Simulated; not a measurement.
Reactions of Cl₃FTi, SMILES `[F][Ti]([Cl])([Cl])[Cl]`.

Calculated with an electronic-structure code (gas phase, PBE0-D4/def2-TZVP geometries, no zero-point term in ΔE). CBS: MP2 limit from def2 TZ/QZ plus the TZ coupled-cluster correction, frozen cores. This one scheme is used for every species. Functionals use def2-TZVPP. B3LYP here is the variant with VWN-RPA as its local correlation; programs differ in this. def2 core potentials past Kr. For Ge, I, Ti, V outer-core shells are correlated without core-valence functions, which leaves a few kJ/mol of doubt a bond. Scalar relativity is left out up to krypton. One conformer a species, not always the lowest.

| reaction | r2SCAN-D4 (eV) | ωB97X-V (eV) | B3LYP-D4 (eV) | CCSD(T)/CBS(def2) (eV) |
| --- | --- | --- | --- | --- |
| `[F][Ti]([Cl])([Cl])[Cl]` + `[O]=[V]([OH])([F])[Cl]` → `[F][Ti]([F])([Cl])[Cl]` + `[O]=[V]([OH])([Cl])[Cl]` | -0.13 | -0.16 | -0.14 | -0.14 |
| `[F][Ti]([Cl])([Cl])[Cl]` + HI → `[Cl][Ti]([Cl])([Cl])[I]` + H–F | 0.31 | 0.46 | 0.28 | 0.06 |
| `[F][Ti]([Cl])([Cl])[Cl]` + `COB(O)OC` → `[OH][Ti]([Cl])([Cl])[Cl]` + `COB(F)OC` | 0.22 | 0.19 | 0.17 | 0.13 |
| `[F][Ti]([Cl])([Cl])[Cl]` + `B[SiH](C)S` → `[F][Ti]([SH])([Cl])[Cl]` + `B[SiH](C)Cl` | 0.15 | 0.17 | 0.14 | 0.13 |
| `[F][Ti]([Cl])([Cl])[Cl]` + `COC(C)=N` → `C[O][Ti]([Cl])([Cl])[Cl]` + `CC(=N)F` | 0.52 | 0.50 | 0.44 | 0.43 |
| `[F][Ti]([Cl])([Cl])[Cl]` + `CC1=CC(C(F)(F)F)=[O+][Ti-]([Cl])([Cl])([Cl])[O]1` → `CC1=CC(C(F)(F)F)=[O+][Ti-]([F])([Cl])([Cl])[O]1` + titanium tetrachloride | -0.02 | -0.02 | -0.02 | -0.03 |
| `[F][Ti]([Cl])([Cl])[Cl]` + `[SH][Ge]([SH])([Cl])[Cl]` → `[SH][Ti]([Cl])([Cl])[Cl]` + `[F][Ge]([SH])([Cl])[Cl]` | 0.65 | 0.71 | 0.65 | 0.55 |
| `[F][Ti]([Cl])([Cl])[Cl]` + `C[SiH2]SB(O)O` → `C[SiH2][S][Ti]([Cl])([Cl])[Cl]` + `OB(O)F` | -0.22 | -0.11 | -0.30 | -0.42 |

Largest T1 diagnostic: 0.032, for `[O]=[V]([OH])([Cl])[Cl]`, so its coupled-cluster energy is less sure.

Wall times of runs on species here (2 to 18 atoms): PBE0-D4/def2-TZVPP single point (25 runs), 0.15 to 8.6 s each on 2 to 11 threads, plus one NVIDIA H100 GPU for 4 of the runs; PBE0-D4/def2-TZVP vibrational analysis (21 runs), 1.2 s to 5.8 min each on 2 to 8 threads, plus one NVIDIA H100 GPU for one of the runs. They ran on various AMD EPYC, Arm Neoverse and Intel Xeon processors (where recorded). Some hosts and some GPUs were shared with other jobs. The program was a development build.
